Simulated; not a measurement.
Species: Mt. Configuration: [Hg] 5f14 6p4 6d7 7s2 7d2 (a chosen configuration; the ground configuration is not known).

Method: non-relativistic Kohn-Sham, revTPSS, spin-polarised, spherical densities, point nucleus; open shells are filled with parallel spins first (spin-orbit coupling, left out, can overturn this in heavy ions); meta-GGA in the generalised Kohn-Sham scheme; relativity is left out, which matters for an element this heavy; computed with a radial shooting solver on a logarithmic mesh with Libxc functionals.

Energy parts (eV):
total: -1044446.63
kinetic: 1044270.70
electron-nucleus: -2474950.54
Hartree: 401772.17
exchange-correlation: -15538.96

Orbitals (lengths in bohr, moments of r in powers of bohr; r(max) is where P^2 peaks):
| orbital | occ. | eigenvalue (eV) | r(max) | <r^2> |
|---|---|---|---|---|
| 1s up | 1 | -142938.6 | 0.009205 | 0.0002563 |
| 1s down | 1 | -142938.5 | 0.009205 | 0.0002563 |
| 2s up | 1 | -25673.03 | 0.04957 | 0.003887 |
| 2s down | 1 | -25672.83 | 0.04957 | 0.003887 |
| 2p up | 3 | -24970.71 | 0.03830 | 0.002843 |
| 2p down | 3 | -24970.49 | 0.03830 | 0.002843 |
| 3s up | 1 | -6861.491 | 0.1326 | 0.02283 |
| 3s down | 1 | -6861.379 | 0.1326 | 0.02283 |
| 3p up | 3 | -6506.681 | 0.1238 | 0.02067 |
| 3p down | 3 | -6506.547 | 0.1238 | 0.02067 |
| 3d up | 5 | -5848.009 | 0.09583 | 0.01539 |
| 3d down | 5 | -5847.831 | 0.09583 | 0.01539 |
| 4s up | 1 | -1914.012 | 0.2829 | 0.09670 |
| 4s down | 1 | -1913.847 | 0.2829 | 0.09669 |
| 4p up | 3 | -1740.603 | 0.2784 | 0.09548 |
| 4p down | 3 | -1740.410 | 0.2784 | 0.09547 |
| 4d up | 5 | -1416.191 | 0.2643 | 0.09104 |
| 4d down | 5 | -1415.959 | 0.2643 | 0.09103 |
| 4f up | 7 | -959.5182 | 0.2174 | 0.07821 |
| 4f down | 7 | -959.2890 | 0.2174 | 0.07820 |
| 5s up | 1 | -465.9920 | 0.5570 | 0.3729 |
| 5s down | 1 | -465.6620 | 0.5572 | 0.3730 |
| 5p up | 3 | -391.3217 | 0.5664 | 0.3943 |
| 5p down | 3 | -390.9798 | 0.5667 | 0.3941 |
| 5d up | 5 | -256.5717 | 0.5868 | 0.4492 |
| 5d down | 5 | -256.1378 | 0.5870 | 0.4481 |
| 5f up | 7 | -86.6816 | 0.6336 | 0.6335 |
| 5f down | 7 | -85.7514 | 0.6331 | 0.6243 |
| 6s up | 1 | -85.1080 | 1.141 | 1.676 |
| 6s down | 1 | -81.4658 | 1.135 | 1.667 |
| 6p up | 3 | -61.1735 | 1.215 | 1.975 |
| 6p down | 1 | -57.3773 | 1.210 | 1.981 |
| 6d up | 5 | -23.6123 | 1.435 | 3.157 |
| 6d down | 2 | -20.1968 | 1.446 | 3.338 |
| 7s up | 1 | -11.6348 | 2.618 | 9.748 |
| 7s down | 1 | -10.6160 | 2.664 | 10.11 |
| 7p up | 0 | -6.5233 | 3.061 | 14.79 |
| 7p down | 0 | -5.7056 | 3.116 | 15.03 |
| 7d up | 2 | -1.3583 | 5.529 | 46.03 |

The highest occupied level is 7d up at -1.358 eV. The configuration is held as typed, so some empty levels lie below it. The density falls to 0.001 e/bohr^3 at r = 5.78 bohr.

Time and hardware: the calculation behind this took 0.41 s of wall time on one thread (processor not recorded).
